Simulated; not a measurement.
Job for Ga2(mu-OMe)2(H)4 (C2H10Ga2O2), SMILES C[O][GaH2].C[O][GaH2] (of the two monomers; the molecule is their bridged dimer), neutral, multiplicity 1, PBE0/def2-SVPD. The structure is a stationary point at PBE-D3(BJ)/def2-SVP. The isomer is the one that the SMILES or the coordinates give; other isomers of the formula were not compared.

Input:
```yaml
crystal:
  periodic: [false, false, false]
  atoms:
    - {symbol: Ga, position_ang: [1.47441002, -0.27885669, 0.07461058]}
    - {symbol: Ga, position_ang: [-1.47227139, 0.27375157, -0.12013055]}
    - {symbol: O, position_ang: [0.24833187, 1.23654519, -0.24881605]}
    - {symbol: C, position_ang: [0.45639599, 2.53819697, 0.28787309]}
    - {symbol: H, position_ang: [1.33536675, 2.54803645, 0.96877850]}
    - {symbol: H, position_ang: [0.63493619, 3.27175746, -0.52790648]}
    - {symbol: H, position_ang: [-0.42916612, 2.87030847, 0.87270122]}
    - {symbol: H, position_ang: [2.19251376, 0.01581429, 1.44647640]}
    - {symbol: H, position_ang: [2.08555753, -0.82897802, -1.27070613]}
    - {symbol: O, position_ang: [-0.25096469, -1.22127248, 0.33309819]}
    - {symbol: C, position_ang: [-0.46170888, -2.52917421, -0.18799304]}
    - {symbol: H, position_ang: [-1.46573323, -2.89932177, 0.10846643]}
    - {symbol: H, position_ang: [-0.39140374, -2.55489339, -1.29936862]}
    - {symbol: H, position_ang: [0.29275439, -3.23004406, 0.22738239]}
    - {symbol: H, position_ang: [-2.20321399, 0.84009289, 1.15642448]}
    - {symbol: H, position_ang: [-2.06496944, -0.05083179, -1.54466621]}
basis:
  gaussian:
    orbitals: def2-SVPD
hamiltonian:
  xc: {name: PBE0}
```

Output:

```
WARN dft: RAYON_NUM_THREADS=2 ignored (pool sized by the plan → 2); use --threads N
Functional definition: PBE0
integrals: 0.30 GiB planned
2248 factors; their error is unknown
mean field: 2.52 GiB planned
mean field evaluation 1: about -111041.3625 eV, gradient 6.8e1 eV
mean field evaluation 2: about -111025.7393 eV, gradient 1.1e2 eV
mean field evaluation 4: about -111049.8704 eV, gradient 5.0e0 eV
mean field evaluation 8: about -111049.9182 eV, gradient 3.6e-2 eV
mean field evaluation 16: about -111050.3137 eV, gradient 8.2e-5 eV
mean field -111050.31365277 eV, -4081.0237541332 hartree, gradient 8.2e-5 eV, S^2 0.000000; 0 other end points of the search recorded, 0 dependent functions left out
reference -111050.31369687 eV, -4081.0237557540 hartree; 50, 50 occupied and 192, 192 virtual orbitals, 2248 factors
Total energy: -111050.31369687 eV, -4081.0237557540 hartree
```

The run converged.
